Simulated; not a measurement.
The mendelevium ion Md50+, 51 electrons, occupied as [Kr] 4d10 4f5.

All-electron calculation, Dirac Kohn-Sham, PBEsol, spin-unpolarised, spherical densities, point nucleus; open shells fill j = l - 1/2 first. Program: a radial shooting solver on a logarithmic mesh with Libxc functionals.

Energy parts (Ry):
total: -68382.4399
kinetic: 90316.3091
electron-nucleus: -173213.8385
Hartree: 15447.9592
exchange-correlation: -932.8697

Orbitals (lengths in bohr, moments of r in powers of bohr; r(max) is where P^2 peaks; r(90%) holds 90 % of the orbital's charge):
orbital,occ.,eigenvalue (Ry),r(90%),r(max),small-component weight
1s1/2,2,-10917.42,0.0221,0.006741,1.60e-01
2s1/2,2,-2252.796,0.0775,0.04172,3.84e-02
2p1/2,2,-2183.087,0.0665,0.02889,3.86e-02
2p3/2,4,-1729.580,0.0819,0.03909,3.12e-02
3s1/2,2,-708.7064,0.187,0.1184,1.35e-02
3p1/2,2,-677.6294,0.180,0.1089,1.34e-02
3p3/2,4,-569.3429,0.207,0.1287,1.13e-02
3d3/2,4,-523.1122,0.184,0.09820,1.11e-02
3d5/2,6,-502.4499,0.191,0.1033,1.06e-02
4s1/2,2,-299.7110,0.376,0.2570,5.54e-03
4p1/2,2,-285.5384,0.374,0.2517,5.44e-03
4p3/2,4,-252.4107,0.418,0.2855,4.69e-03
4d3/2,4,-231.1068,0.411,0.2698,4.50e-03
4d5/2,6,-224.9037,0.423,0.2786,4.33e-03
4f5/2,5,-198.5447,0.393,0.2254,4.00e-03
4f7/2,0,-196.6370,0.398,0.2289,3.94e-03

The highest occupied level is 4f5/2 at -2701.3 eV. Summed over all electrons, <r^2> = 2.383 bohr^2, which gives a Langevin (diamagnetic) susceptibility term of -1.89 x 10^-6 cm^3/mol. For comparison, the ionisation energy in NIST's Atomic Spectra Database is 2680 eV (theoretical). In exact Kohn-Sham theory the highest level is minus the ionisation energy, but local and semilocal functionals leave it too shallow, through self-interaction and a potential that decays too fast; potentials with the right tail come closer.

Beside tabulated values, note that spin-unpolarised runs miss the spin-polarisation part of the exchange energy of open shells.

Run time: the calculation behind this took 0.12 s of wall time on one thread of Arm Neoverse V2. The host was shared with other jobs.
